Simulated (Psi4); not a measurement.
The Psi4 input:
```
memory 2 GB

molecule {
0 2
  C    -1.10429770   -0.03302885   -0.00267183
  S     0.68716345    0.02055263    0.00166258
  H    -1.43620067   -0.64745027   -0.83576429
  H    -1.44603175   -0.46206884    0.93586897
  H    -1.48659665    0.97885016   -0.11067499
}

set basis 6-31g*
set reference uhf

energy('ccsd(t)')
print_variables()
```

### Question
Estimate the coupled-cluster correlation energy (without the perturbative part) that CCSD(T)/6-31G* (Psi4 1.11) returns for this input.

### Answer
-0.2753 Eh

### Question
Estimate the total energy that CCSD(T)/6-31G* returns for this input.

### Answer
-437.382996 Ha

These values belong to the state on which the SCF converged, which isn't shown to be the lowest.
